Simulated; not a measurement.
Values are calculated unless marked as measured or tabulated.
Isoelectronic series with 8 electrons, each ion in its NIST ground configuration. Code: a radial shooting solver on a logarithmic mesh with Libxc functionals. Model: scalar-relativistic Kohn-Sham, r2SCAN, spin-polarised, spherical densities, finite nucleus; open shells are filled with parallel spins first (spin-orbit coupling, left out, can overturn this in heavy ions); meta-GGA in the generalised Kohn-Sham scheme; Fermi nuclear charge, rms radius of each element as measured or else 0.836 A^(1/3) + 0.57 fm. Total energies (hartree) and orbital eigenvalues (eV):

O: configuration [He] 2s2 2p4; E (hartree) -75.09032; 2p down -6.7847; 2p up -10.9547; 2s down -22.7442
S8+: configuration [He] 2s2 2p4; E (hartree) -366.54100; 2p down -353.5746; 2p up -367.1032; 2s down -407.3305
Cr16+: configuration [He] 2s2 2p4; E (hartree) -886.08667; 2p down -1141.448; 2p up -1164.300; 2s down -1238.461
Ge24+: configuration [He] 2s2 2p4; E (hartree) -1638.81479; 2p down -2372.845; 2p up -2405.072; 2s down -2526.262
Zr32+: configuration [He] 2s2 2p4; E (hartree) -2632.47783; 2p down -4055.056; 2p up -4096.737; 2s down -4290.041
Cd40+: configuration [He] 2s2 2p4; E (hartree) -3877.77965; 2p down -6198.238; 2p up -6249.474; 2s down -6557.442
Ba48+: configuration [He] 2s2 2p4; E (hartree) -5388.9902; 2p down -8815.352; 2p up -8876.268; 2s down -9366.246
Gd56+: configuration [He] 2s2 2p4; E (hartree) -7184.8003; 2p down -11922.27; 2p up -11993.01; 2s down -12767.17
Hf64+: configuration [He] 2s2 2p4; E (hartree) -9289.7710; 2p down -15537.93; 2p up -15618.69; 2s down -16828.41
Hg72+: configuration [He] 2s2 2p4; E (hartree) -11736.3457; 2p down -19684.64; 2p up -19775.62; 2s down -21642.42
Ra80+: configuration [He] 2s2 2p4; E (hartree) -14567.5962; 2p down -24388.33; 2p up -24489.78; 2s down -27335.87
Cm88+: configuration [He] 2s2 2p4; E (hartree) -17843.6987; 2p down -29678.93; 2p up -29791.15; 2s down -34089.81
Rf96+: configuration [He] 2s2 2p4; E (hartree) -21648.0355; 2p down -35590.94; 2p up -35714.29; 2s down -42164.91

Cost: 13 timed runs behind this took 0.05 to 0.08 s of wall time each (median 0.05 s), on one thread (processor not recorded).
